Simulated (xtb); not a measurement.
xtb input (GFN1-xTB):

```bash
xtb mol.xyz --gfn 1 --sp --chrg 0 --uhf 1
```
mol.xyz:
```
5

B     -0.33798655     0.09072788    -0.26029403
F      0.16984528     1.06678607     0.49152463
H     -1.29656343     0.31832136    -0.94508974
N      0.12028459    -1.22942007    -0.18464519
H      0.61589645    -1.76709498    -0.88464550
```

Output:

```
           -------------------------------------------------
          |                Calculation Setup                |
           -------------------------------------------------

           -------------------------------------------------
          |                 G F N 1 - x T B                 |
           -------------------------------------------------

        Reference                      10.1021/acs.jctc.7b00118
      * Hamiltonian:
        H0-scaling (s, p, d)           1.850000    2.250000    2.000000
        zeta-weighting                 0.000000
      * Dispersion:
        s8                             2.400000
        a1                             0.630000
        a2                             5.000000
        s9                             0.000000
      * Repulsion:
        kExp                           1.500000
        rExp                           1.000000
      * Coulomb:
        alpha                          2.000000
        third order                    atomic
        anisotropic                    false
      * Halogen bond correction:
        rad-scale                      1.300000
        damping                        0.440000

          ...................................................
          :                      SETUP                      :
          :.................................................:
          :  # basis functions                  16          :
          :  # atomic orbitals                  16          :
          :  # shells                           10          :
          :  # electrons                        17          :
          :  # halogen bonds                     0          :
          :  max. iterations                   250          :
          :  Hamiltonian                  GFN1-xTB          :
          :  restarted?                      false          :
          :  GBSA solvation                  false          :
          :  PC potential                    false          :
          :  electronic temp.          300.0000000     K    :
          :  accuracy                    1.0000000          :
          :  -> integral cutoff          0.2500000E+02      :
          :  -> integral neglect         0.1000000E-07      :
          :  -> SCF convergence          0.1000000E-05 Eh   :
          :  -> wf. convergence          0.2000000E-04 e    :
          :  Broyden damping             0.4000000          :
          :  net charge                          0          :
          :  unpaired electrons                  1          :
          ...................................................

 iter      E             dE          RMSdq      gap      omega  full diag
   1    -10.8163951 -0.108164E+02  0.745E+00    5.72       0.0  T
   2    -10.8493721 -0.329769E-01  0.430E+00    5.14       1.0  T
   3    -10.8496627 -0.290689E-03  0.118E+00    4.78       1.0  T
   4    -10.8501854 -0.522670E-03  0.373E-01    5.10       1.0  T
   5    -10.8507116 -0.526186E-03  0.148E-01    5.01       1.0  T
   6    -10.8508014 -0.897830E-04  0.445E-02    4.94       1.0  T
   7    -10.8508097 -0.833188E-05  0.838E-03    4.96       5.3  T
   8    -10.8508100 -0.282670E-06  0.528E-04    4.96      84.7  T
   9    -10.8508100 -0.807981E-09  0.261E-04    4.96     171.1  T
  10    -10.8508100 -0.250783E-09  0.120E-05    4.96    3732.5  T
  11    -10.8508100 -0.680345E-12  0.311E-08    4.96  100000.0  T

   *** convergence criteria satisfied after 11 iterations ***

         #    Occupation            Energy/Eh            Energy/eV
      -------------------------------------------------------------
         1        2.0000           -0.8438133             -22.9613
       ...           ...                  ...                  ...
         3        2.0000           -0.6049210             -16.4607
         4        2.0000           -0.5656529             -15.3922
         5        2.0000           -0.5555362             -15.1169
         6        2.0000           -0.5442237             -14.8091
         7        2.0000           -0.4988876             -13.5754
         8        2.0000           -0.4507434             -12.2654
         9        1.0000           -0.4113063             -11.1922 (HOMO)
        10                         -0.2291046              -6.2343 (LUMO)
        11                         -0.1042026              -2.8355
        12                         -0.0897514              -2.4423
        13                          0.0948509               2.5810
        14                          0.3360503               9.1444
       ...                                ...                  ...
        16                          0.4968260              13.5193
      -------------------------------------------------------------
                  HL-Gap            0.1822017 Eh            4.9580 eV
             Fermi-level           -0.3756152 Eh          -10.2210 eV

 SCC (total)                   0 d,  0 h,  0 min,  0.002 sec
 SCC setup                      ...        0 min,  0.000 sec (  2.563%)
 Dispersion                     ...        0 min,  0.000 sec (  1.487%)
 classical contributions        ...        0 min,  0.000 sec (  0.578%)
 integral evaluation            ...        0 min,  0.000 sec ( 20.952%)
 iterations                     ...        0 min,  0.001 sec ( 39.172%)
 molecular gradient             ...        0 min,  0.001 sec ( 31.132%)
 printout                       ...        0 min,  0.000 sec (  3.881%)

         :::::::::::::::::::::::::::::::::::::::::::::::::::::
         ::                     SUMMARY                     ::
         :::::::::::::::::::::::::::::::::::::::::::::::::::::
         :: total energy             -10.780868341511 Eh    ::
         :: gradient norm              0.033792309794 Eh/a0 ::
         :: HOMO-LUMO gap              4.957961424443 eV    ::
         ::.................................................::
         :: SCC energy               -10.850809999843 Eh    ::
         :: -> electrostatic           0.032339540458 Eh    ::
         :: repulsion energy           0.070643370931 Eh    ::
         :: dispersion energy         -0.000701712599 Eh    ::
         :: halogen bond corr.         0.000000000000 Eh    ::
         :: add. restraining           0.000000000000 Eh    ::
         :: total charge              -0.000000000000 e     ::
         :::::::::::::::::::::::::::::::::::::::::::::::::::::

           -------------------------------------------------
          |                Property Printout                |
           -------------------------------------------------

    * Orbital Energies and Occupations

         #    Occupation            Energy/Eh            Energy/eV
      -------------------------------------------------------------
         1        2.0000           -0.8438133             -22.9613
         2        2.0000           -0.7481367             -20.3578
         3        2.0000           -0.6049210             -16.4607
         4        2.0000           -0.5656529             -15.3922
         5        2.0000           -0.5555362             -15.1169
         6        2.0000           -0.5442237             -14.8091
         7        2.0000           -0.4988876             -13.5754
         8        2.0000           -0.4507434             -12.2654
         9        1.0000           -0.4113063             -11.1922 (HOMO)
        10                         -0.2291046              -6.2343 (LUMO)
        11                         -0.1042026              -2.8355
        12                         -0.0897514              -2.4423
        13                          0.0948509               2.5810
        14                          0.3360503               9.1444
        15                          0.3906107              10.6291
Note: The following floating-point exceptions are signalling: IEEE_DENORMAL
normal termination of xtb
        16                          0.4968260              13.5193
      -------------------------------------------------------------
                  HL-Gap            0.1822017 Eh            4.9580 eV
             Fermi-level           -0.3756152 Eh          -10.2210 eV

  Mulliken/CM5 charges         n(s)   n(p)   n(d)
     1B     0.49417  0.34084   0.864  1.642  0.000
     2F    -0.28693 -0.23485   1.804  5.483  0.000
     3H    -0.03262  0.07771   1.033  0.000  0.000
     4N    -0.40664 -0.60722   1.554  3.853  0.000
     5H     0.23202  0.42351   0.768  0.000  0.000

Wiberg/Mayer (AO) data.
largest (>0.10) Wiberg bond orders for each atom

 ---------------------------------------------------------------------------
     #   Z sym  total        # sym  WBO       # sym  WBO       # sym  WBO
 ---------------------------------------------------------------------------
     1   5 B    3.266 --     4 N    1.366     2 F    1.025     3 H    0.842
     2   9 F    1.133 --     1 B    1.025
     3   1 H    0.992 --     1 B    0.842     4 N    0.127
     4   7 N    2.486 --     1 B    1.366     5 H    0.912     3 H    0.127
     5   1 H    0.953 --     4 N    0.912
 ---------------------------------------------------------------------------

Topologies differ in total number of bonds
Writing topology from bond orders to xtbtopo.mol

 dipole moment from electron density (au)
     X       Y       Z
  -0.0124  -0.3103  -0.9195  total (Debye):    2.467

           -------------------------------------------------
          | TOTAL ENERGY              -10.780868341511 Eh   |
          | GRADIENT NORM               0.033792309794 Eh/α |
          | HOMO-LUMO GAP               4.957961424443 eV   |
           -------------------------------------------------

------------------------------------------------------------------------
------------------------------------------------------------------------
 total:
 SCF:
```
